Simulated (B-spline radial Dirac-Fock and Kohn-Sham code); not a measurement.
## Bk²⁺: non-radiative channels of the N6 vacancy

System: the Bk²⁺ ion in the configuration 1s2 2s2 2p6 3s2 3p6 3d10 4s2 4p6 4d10 4f14 5s2 5p6 5d10 5f9 6s2 6p6.

The run's input, task.json:

```json
{"items": [{
  "Z": 97,
  "q": 2,
  "cfg": [[1, 0, 2], [2, 0, 2], [2, 1, 6], [3, 0, 2], [3, 1, 6], [3, 2, 10], [4, 0, 2], [4, 1, 6], [4, 2, 10], [4, 3, 14], [5, 0, 2], [5, 1, 6], [5, 2, 10], [5, 3, 9], [6, 0, 2], [6, 1, 6]],
  "A": 247,
  "rrms": 5.8153,
  "do": ["binding", "quiet", "decay"],
  "holes": ["K", "L1", "L2", "L3", "M1", "M2", "M3", "M4", "M5", "N1", "N2", "N3", "N4", "N5", "N6", "N7"]
}]}
```

Run with: `python xray_run.py task.json out`

Calculated with a B-spline atomic structure program, using one-electron (LDA, Dirac) transition rates at Dirac-Fock energies. Kinetic energies are configuration averages from the vacuum level; the two-hole energies are estimated from single-hole states.

| transition | kinetic energy (eV) | width (meV) | share (%) |
| --- | --- | --- | --- |
| N6-O2O4 | 13.86 | 8.45 | 1.4 |
| N6-O2O5 | 23.14 | 16.2 | 2.8 |
| N6-O1O6 | 69.35 | 44.6 | 7.6 |
| N6-O1O7 | 70.97 | 7.76 | 1.3 |
| N6-O3O4 | 89.52 | 38.2 | 6.6 |
| N6-O3O5 | 102.7 | 30.2 | 5.2 |
| N6-O2O6 | 146.7 | 43.5 | 7.5 |
| N6-O2O7 | 148.1 | 9.24 | 1.6 |
| N6-O4O5 | 216.6 | 10.5 | 1.8 |
| N6-O3O6 | 224.1 | 67.5 | 11.6 |
| N6-O4O6 | 340.3 | 60.8 | 10.4 |
| N6-O4O7 | 341.1 | 7.95 | 1.4 |
| N6-O5O6 | 351.3 | 89.7 | 15.4 |
| N6-O6P3 | 457.5 | 9.63 | 1.7 |
| N6-O6O6 | 472.9 | 28.5 | 4.9 |
| N6-O6O7 | 474.4 | 46.6 | 8.0 |

The listed channels hold 89 % of the non-radiative rate. Summed by principal shells, of 0.583 eV in all: NOO 89.8 %, NOP 10.1 %.
